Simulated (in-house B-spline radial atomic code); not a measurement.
Orbital energies and mean radii along the 46-electron series, configuration [Kr] 4d10. The effective charge is n√(-2ε), a non-relativistic measure. Computed with a B-spline radial code for spherical atoms: Dirac-Hartree-Fock, average of the configuration, finite nuclei.

```
  ion   Z  energy of 4d5/2 (Eh)  mean radius of 4d5/2 (bohr)  energy of 3p3/2 (Eh)  mean radius of 3p3/2 (bohr)  energy of 3d5/2 (Eh)  mean radius of 3d5/2 (bohr)  effective charge of 4d5/2
Hf26+  72               -36.885                      0.47461               -111.09                       0.2111               -94.509                      0.18952                     34.356
Ta27+  73               -39.179                      0.46355                -116.2                      0.20743               -99.178                      0.18613                     35.408
 W28+  74               -41.538                      0.45301               -121.44                      0.20387               -103.96                      0.18286                     36.458
Re29+  75               -43.959                      0.44296                -126.8                      0.20042               -108.85                       0.1797                     37.506
Os30+  76                     ?                            ?                     ?                            ?                     ?                            ?                          ?
Ir31+  77               -48.994                      0.42416               -137.87                      0.19384               -118.96                      0.17369                     39.596
Pt32+  78               -51.607                      0.41536               -143.59                       0.1907               -124.19                      0.17083                     40.638
Au33+  79               -54.284                      0.40693               -149.42                      0.18765               -129.52                      0.16806                     41.678
Hg34+  80               -57.024                      0.39883               -155.38                      0.18469               -134.97                      0.16538                     42.717
Tl35+  81               -59.828                      0.39106               -161.47                      0.18181               -140.52                      0.16278                     43.755
Pb36+  82               -62.695                      0.38359               -167.67                      0.17902               -146.19                      0.16026                     44.791
Bi37+  83                     ?                            ?                     ?                            ?                     ?                            ?                          ?
Po38+  84               -68.621                      0.36948               -180.44                      0.17365               -157.85                      0.15545                      46.86
At39+  85                -71.68                      0.36281               -187.01                      0.17108               -163.85                      0.15314                     47.893
Rn40+  86               -74.802                      0.35638                -193.7                      0.16858               -169.95                       0.1509                     48.925
Fr41+  87                     ?                            ?                     ?                            ?                     ?                            ?                          ?
Ra42+  88               -81.237                      0.34418               -207.46                      0.16376                -182.5                      0.14661                     50.986
Ac43+  89                -84.55                      0.33839               -214.52                      0.16145               -188.93                      0.14456                     52.015
Th44+  90               -87.927                      0.33279               -221.71                      0.15919               -195.48                      0.14256                     53.044
Pa45+  91               -91.368                      0.32738               -229.03                      0.15699               -202.14                      0.14061                     54.072
```

Q: Fill in the row of Os30+.

A: energy of 4d5/2 (Eh): -46.445; mean radius of 4d5/2 (bohr): 0.43335; energy of 3p3/2 (Eh): -132.27; mean radius of 3p3/2 (bohr): 0.19708; energy of 3d5/2 (Eh): -113.85; mean radius of 3d5/2 (bohr): 0.17664; effective charge of 4d5/2: 38.552.

Q: Fill in the row of Bi37+.

A: energy of 4d5/2 (Eh): -65.626; mean radius of 4d5/2 (bohr): 0.3764; energy of 3p3/2 (Eh): -173.99; mean radius of 3p3/2 (bohr): 0.1763; energy of 3d5/2 (Eh): -151.96; mean radius of 3d5/2 (bohr): 0.15782; effective charge of 4d5/2: 45.826.

Q: Fill in the row of Fr41+.

A: energy of 4d5/2 (Eh): -77.988; mean radius of 4d5/2 (bohr): 0.35017; energy of 3p3/2 (Eh): -200.52; mean radius of 3p3/2 (bohr): 0.16614; energy of 3d5/2 (Eh): -176.17; mean radius of 3d5/2 (bohr): 0.14873; effective charge of 4d5/2: 49.956.

Q: How does the screening of 4d5/2 change?

A: Z less the effective charge goes from 37.64 at Z = 72 to 36.93 at Z = 91; as the effective charge is taken from the energy by the non-relativistic formula, relativistic binding enters this too.

Cost: 20 timed runs behind this needed 0.47 to 1.1 s of wall time each (median 0.7 s), on one thread (processor not recorded).
